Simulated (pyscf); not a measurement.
Single points on ωB97X-D3(BJ)/def2-SVP structures (PySCF, gas phase).

Question: For the elementary gas-phase step `[OH][Si]([OH])([OH])[O][C]([F])[F]` [doublet] → `[O]=[C][F]` [doublet] + `[OH][Si]([OH])([OH])[F]` (doublet surface; C–F, O–Si broken, F–Si formed), what barrier and reaction energy does ωB97M-D3(BJ)/def2-TZVP give, measured from the reactant's lowest minimum found?

Answer: ΔE‡ = 29.9 kcal/mol, ΔE = -5.9 kcal/mol. Zero-point energy shifts the barrier by +0.1 kcal/mol. It is an elimination, with an imaginary mode of 281i cm⁻¹. One saddle was located; it need not be the lowest between these sides.
